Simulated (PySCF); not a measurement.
Radial density of Fm⁷⁰⁺ (fermium, charge +70)

UHF, [Ar] 3d10 4s2, closed-shell 1S. Calculation: PySCF 2.14, in an uncontracted even-tempered set (17 s from 13 bohr⁻², ratio 2.5; 14 p from 17 bohr⁻², ratio 2.5; 7 d from 30 bohr⁻², ratio 2.5; 4 f from 73 bohr⁻², ratio 2.7; 4 g from 110 bohr⁻², ratio 2.7); the spin-free X2C one-electron Hamiltonian (Gaussian nucleus).

| r (bohr) | 4πr²ρ (e/bohr) |
| --- | --- |
| 0.0149 | 125.0 |
| 0.0251 | 164.3 |
| 0.0422 | 190.0 |
| 0.0710 | 140.8 |
| 0.119 | 163.7 |
| 0.201 | 45.94 |
| 0.338 | 5.961 |
| 0.568 | 0.06656 |

Densities and radii are taken from the X2C orbitals without a picture-change correction, which distorts them close to the nucleus.

Spin-orbit coupling, which splits the p, d and f shells strongly at this Z, is absent.
